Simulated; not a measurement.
Reactions of CH₆FNOSi, SMILES `N[SiH2]OCF`.

Gas-phase electronic energies from the program, PBE0-D4/def2-TZVP geometries. CBS: MP2 limit from def2 TZ/QZ plus the TZ coupled-cluster correction, frozen cores. This one scheme is used for every species, atoms too. For atomizations the MP2-based limit and the directly extrapolated one differ by several kJ/mol either way, and by 10 to 25 for some Ge, Se and Sn compounds, so smaller differences from it don't rank the levels. DFT in def2-TZVPP. B3LYP here is the variant with VWN-RPA as its local correlation; programs differ in this. Open shells (•) are unrestricted, without spin–orbit coupling. Spin–orbit coupling would lower the free atoms: a little for C, F, O, Si. Elements past krypton have def2 core potentials. Bonds to Br, Ge, I, Se are less sure, by a few kJ/mol each and by 10 to 20 or more in all where they break to atoms, as the def2 sets lack core-valence functions. Scalar relativity is left out up to krypton. One conformer a species, not always the lowest. Close contacts that the SMILES don't draw, and that count in the energies: Se···Al 2.72 Å in `[OH][AlH][CH2][SeH]`.

```
                                                                 reaction  PBE-D4 (kcal/mol)  B2PLYP (kcal/mol)  ωB97X-V (kcal/mol)  B3LYP-D4 (kcal/mol)  CCSD(T)/CBS(def2) (kcal/mol)
                                          `N[SiH2]OCF` → `OCF` + `N[SiH]`               57.4               60.5                63.9                 60.1                          62.0
     `N[SiH2]OCF` + `C[SiH](O)[SiH3]` → `FCO[SiH3]` + `C[Si](N)(O)[SiH3]`               -0.1                0.5                 0.2                 -0.2                           0.1
                    `N[SiH2]OCF` + `N=C(N)F` → `N[SiH2]/N=C(/N)F` + `OCF`                7.4                9.0                 9.2                  8.7                           9.1
                                   `N[SiH2]OCF` + HI → `N[SiH2]I` + `OCF`               -1.6                2.1                 1.9                  1.9                           0.9
                                  `N[SiH2]OCF` + H–F → `FCO[SiH2]F` + NH₃              -18.9              -21.4               -20.7                -20.8                         -20.0
                                 `N[SiH2]OCF` + HCl → `FCO[SiH2]Cl` + NH₃              -10.7               -9.9               -10.2                -10.1                         -10.3
                            `N[SiH2]OCF` → C• + F• + 6 H• + N• + O• + Si•              974.0              948.9               963.5                958.7                         960.7
     `N[SiH2]OCF` + `C=N[CH](F)[GeH3]` → `C=NC(F)[SiH2]N` + `FC[O][GeH3]`                9.6               11.2                10.4                 10.6                          12.0
  `N[SiH2]OCF` + `F[SiH2][SiH](F)Br` → `N[SiH2][SiH](F)Br` + `FCO[SiH2]F`               -2.2               -2.2                -2.4                 -2.5                          -2.7
`N[SiH2]OCF` + `[OH][AlH][CH2][SeH]` → `N[SiH2]C[SeH]` + `[OH][AlH][O]CF`               -7.3               -8.1                -8.3                 -8.7                          -7.8
```

Largest T1 diagnostic: 0.015, for `N[SiH]`.

Wall-clock times of runs on species here (2 to 14 atoms): PBE-D4/def2-TZVPP single point (23 runs), 0.2 to 4.3 s each on 2 to 4 threads, plus one NVIDIA H100 GPU for 2 of the runs; PBE0-D4/def2-TZVPP single point (23 runs), 0.15 to 4.3 s each on 2 to 4 threads, plus one NVIDIA H100 GPU for 2 of the runs; B3LYP-D4/def2-TZVPP single point (23 runs), 0.25 to 5.5 s each on 2 to 4 threads, plus one NVIDIA H100 GPU for 2 of the runs; PBE0-D4/def2-TZVP relaxation (23 runs), 0.65 to 90 s each on 2 to 4 threads, plus one NVIDIA H100 GPU for 2 of the runs; CCSD(T)/def2-TZVPP single point (23 runs), 0.25 s to 3.6 min each on 2 to 4 threads, plus one NVIDIA H100 GPU for 2 of the runs; PBE0-D4/def2-TZVP vibrational analysis (18 runs), 1.2 s to 2.4 min each on 2 to 4 threads. They ran on various AMD EPYC, Arm Neoverse and Intel Xeon processors (where recorded). Some hosts and some GPUs were shared, and the program was a development build.
